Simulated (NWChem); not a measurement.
```json
[
 {"": "A", "SMILES": "N[Si@@H](O)[SiH2]Cl", "formula": "Si2NH6OCl", "geometry optimised at": "PBE0/def2-SVP"},
 {"": "B", "SMILES": "N[Si@@H](Cl)O[SiH3]", "formula": "Si2NH6OCl", "geometry optimised at": "PBE0/def2-SVP"},
 {"": "C", "SMILES": "[Si@@](Cl)([SiH3])(N)O", "formula": "Si2NH6OCl", "geometry optimised at": "PBE0/def2-SVP"},
 {"": "D", "SMILES": "C#CB(F)N=C=O", "formula": "C3HBFNO", "geometry optimised at": "B3LYP/6-31G* (spherical d)"}
]
```

**Question.** Rank by dipole moment, lowest first, as NWChem gives it at B3LYP/def2-TZVP. Flexible species stand in one conformer each, which need not be the lowest.

**Answer.** A (1.54 D), D (1.92 D), B (2.29 D), C (2.56 D)
